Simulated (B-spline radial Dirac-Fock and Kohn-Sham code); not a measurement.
## Elastic scattering of 14.5 keV electrons by atomic livermorium

The computed values come from a radial B-spline solver: relativistic (Dirac) partial waves in the static field of the Dirac-Fock atom with Furness-McCarthy exchange, without polarisation or absorption potentials.

```tsv
θ (°)	dσ/dΩ (a₀²/sr)	Sherman function
5	23.6	0.000
10	3.10	-0.002
15	0.967	-0.007
20	0.428	-0.003
25	0.220	0.019
30	0.127	0.048
35	0.0803	0.062
40	0.0545	0.041
45	0.0394	-0.018
50	0.0303	-0.100
55	0.0247	-0.170
60	0.0210	-0.202
65	0.0183	-0.182
70	0.0162	-0.114
75	0.0143	-0.011
80	0.0124	0.114
85	0.0105	0.248
90	0.00858	0.383
95	0.00682	0.505
100	0.00528	0.590
105	0.00407	0.586
110	0.00326	0.423
115	0.00292	0.077
120	0.00307	-0.311
125	0.00370	-0.555
130	0.00478	-0.626
135	0.00622	-0.597
140	0.00794	-0.526
145	0.00983	-0.445
150	0.0118	-0.366
155	0.0137	-0.293
160	0.0154	-0.226
165	0.0168	-0.164
170	0.0179	-0.107
175	0.0186	-0.053
```

The total elastic cross section is 3.74 a₀², the first transport cross section 0.153 a₀² and the second, weighted with (3/2) sin²θ, 0.239 a₀². The mean deflection is ⟨1 − cos θ⟩ = 0.0407, and 1.1 % of the collisions scatter beyond 90°.

On this grid of angles the cross section has a minimum near 115°.
